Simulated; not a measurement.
Reactions of `O[SiH](F)[SiH2][SiH3]`.

Gas-phase electronic energies from the program, PBE0-D4/def2-TZVP geometries. CCSD(T)/CBS is the MP2 limit (def2-TZVPP, def2-QZVPP) plus CCSD(T) − MP2 in def2-TZVPP, frozen cores. This one scheme is used for every species. Functionals use def2-TZVPP. B3LYP here is the variant with VWN-RPA as its local correlation; programs differ in this. For Ge, Se outer-core shells are correlated without core-valence functions, which leaves a few kJ/mol of doubt a bond. Scalar relativity is left out up to krypton. Each species was taken in one conformer, which may not be the lowest.

```json
{"reaction": "`O[SiH](F)[SiH2][SiH3]` + `[OH][Al]([SH])[SH]` → `[SiH3][O][Al]([SH])[SH]` + `O[SiH](F)[SiH3]`", "PBE-D4 (kJ/mol)": "-74", "B3LYP-D4 (kJ/mol)": "-103"}
{"reaction": "`O[SiH](F)[SiH2][SiH3]` + `B[SeH]` → `B[Se][SiH2][SiH3]` + `O[SiH2]F`", "PBE-D4 (kJ/mol)": "-47", "B3LYP-D4 (kJ/mol)": "-58"}
{"reaction": "`O[SiH](F)[SiH2][SiH3]` + `[NH2][GeH2][OH]` → `[OH][GeH2][NH][SiH](O)F` + `[SiH3][SiH3]`", "PBE-D4 (kJ/mol)": "-88", "B3LYP-D4 (kJ/mol)": "-108"}
{"reaction": "`O[SiH](F)[SiH2][SiH3]` + CH₃NH₂ → `CN[SiH2][SiH3]` + `O[SiH2]F`", "PBE-D4 (kJ/mol)": "-24", "B3LYP-D4 (kJ/mol)": "-42"}
{"reaction": "`O[SiH](F)[SiH2][SiH3]` + `O[SiH]` → `[SiH]O[SiH3]` + `O[SiH](F)[SiH3]`", "PBE-D4 (kJ/mol)": "-58", "B3LYP-D4 (kJ/mol)": "-88"}
{"reaction": "`O[SiH](F)[SiH2][SiH3]` + NH₃ → `N[SiH](O)F` + `[SiH3][SiH3]`", "PBE-D4 (kJ/mol)": "-60", "B3LYP-D4 (kJ/mol)": "-78"}
{"reaction": "`O[SiH](F)[SiH2][SiH3]` + `BC=C` → `C=CB[SiH2][SiH3]` + `O[SiH2]F`", "PBE-D4 (kJ/mol)": "6", "B3LYP-D4 (kJ/mol)": "6"}
{"reaction": "`O[SiH](F)[SiH2][SiH3]` + `CC(N)O` → `CC(O)N[SiH3]` + `O[SiH](F)[SiH3]`", "PBE-D4 (kJ/mol)": "-17", "B3LYP-D4 (kJ/mol)": "-37"}
{"reaction": "`O[SiH](F)[SiH2][SiH3]` + H₂O → `O[SiH2][SiH](O)F` + SiH₄", "PBE-D4 (kJ/mol)": "-51", "B3LYP-D4 (kJ/mol)": "-74"}
{"reaction": "`O[SiH](F)[SiH2][SiH3]` + `C#C` → `C#C[SiH](O)F` + `[SiH3][SiH3]`", "PBE-D4 (kJ/mol)": "-36", "B3LYP-D4 (kJ/mol)": "-48"}
```

Question: Give the CCSD(T)/CBS values in the same order. (Best estimate.)

Answer: Computed: -102, -66, -110, -44, -86, -81, 3, -36, -69, -50 kJ/mol.

Largest T1 diagnostic: 0.016, for `O[SiH]`.

Wall-clock times of runs on species here (3 to 14 atoms): PBE-D4/def2-TZVPP single point (25 runs), 0.25 to 4.3 s each on 2 to 4 threads, plus one NVIDIA H100 GPU for one of the runs; B3LYP-D4/def2-TZVPP single point (25 runs), 0.25 to 7.5 s each on 2 to 4 threads, plus one NVIDIA H100 GPU for one of the runs; PBE0-D4/def2-TZVP relaxation (25 runs), 0.8 s to 7.6 min each on 2 to 4 threads, plus one NVIDIA H100 GPU for one of the runs; PBE0-D4/def2-TZVP vibrational analysis (22 runs), 0.8 s to 5 min each on 2 to 4 threads. They ran on various AMD EPYC, Arm Neoverse and Intel Xeon processors (where recorded). Some hosts and some GPUs were shared, so the times are rough. The program was a development build.
